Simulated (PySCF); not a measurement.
**CH8OSi2**

CH8OSi2 is a small molecule, neutral, singlet. The structure, one conformer, was relaxed in the gas phase by PBE0-D3(BJ)/def2-SVP. No frequency run checks that it is a minimum.

SMILES: [SiH3]CO[SiH3]

| atom | x (Å) | y (Å) | z (Å) |
| --- | --- | --- | --- |
| C1 | 0.078 | 0.298 | 0.910 |
| Si2 | -0.476 | -1.521 | 0.979 |
| O3 | 0.943 | 0.524 | -0.184 |
| Si4 | 0.460 | 1.172 | -1.640 |
| H5 | -0.808 | 0.965 | 0.890 |
| H6 | 0.618 | 0.545 | 1.841 |
| H7 | -1.190 | -1.880 | -0.284 |
| H8 | -1.399 | -1.720 | 2.140 |
| H9 | 0.715 | -2.408 | 1.134 |
| H10 | -0.247 | 2.472 | -1.416 |
| H11 | -0.471 | 0.255 | -2.371 |
| H12 | 1.697 | 1.380 | -2.439 |

Shieldings: GIAO PBE0/pcSseg-2. Shifts are against computed references at the same level: C TMS (σ 184.1 ppm), H TMS (σ 31.24 ppm), Si TMS (σ 341.3 ppm). Core levels by delta-SCF with SCAN, pcX-2 on the ionised atom and pcseg-1 elsewhere, spin-free X2C (2p3/2 is the spin-free 2p value less a third of a first-order spin-orbit splitting); from the vacuum level, for chosen atoms.

(1) Give the shieldings and core levels atom by atom.

(2) Which of Si2, Si4 holds its core electrons tightest, and by how much against the loosest?

(3) By CAM-B3LYP/def2-SVPD (TDDFT singlets, Tamm-Dancoff triplets, ionisation by delta-SCF), where does absorption start, and what does vertical ionisation take?

## Answers

(1) 
```
      atoms         bonded to  σ (ppm)  δ (ppm)  core level (eV)
         C1  1 O + 1 Si + 2 H    128.6     55.5        1s 291.94
        Si2         1 C + 3 H    415.1    -73.8     2p3/2 106.76
         O3        1 C + 1 Si    341.4        -        1s 538.07
        Si4         1 O + 3 H    373.7    -32.4     2p3/2 107.46
         H5               1 C    27.65     3.60                -
         H6               1 C    27.29     3.95                -
   H7 H8 H9              1 Si    27.33     3.92                -
H10 H11 H12              1 Si    26.33     4.92                -
```

Values are those of this one static structure, with the three H of a rotating XH3 group averaged; atoms that internal rotation interchanges would show their mean in an NMR spectrum.

(2) Si4 (bonded to 1 O + 3 H), by 0.70 eV over Si2 (bonded to 1 C + 3 H).

(3) The lowest singlet lies at 6.59 eV (f 0.004), the strongest of the first 6 at 8.09 eV (f 0.088), the lowest triplet at 6.26 eV; vertical ionisation takes 9.83 eV.

Cost: 3 timed runs behind this (inputs of 12 atoms) needed 22 to 29 s of wall time each, on one thread of Arm Neoverse V1. Among them: TDDFT CAM-B3LYP/def2-SVPD, 29 s; PBE0/pcSseg-2 NMR shielding, 29 s. This isn't a like-for-like benchmark. The hosts were shared with other jobs, which can slow a run.
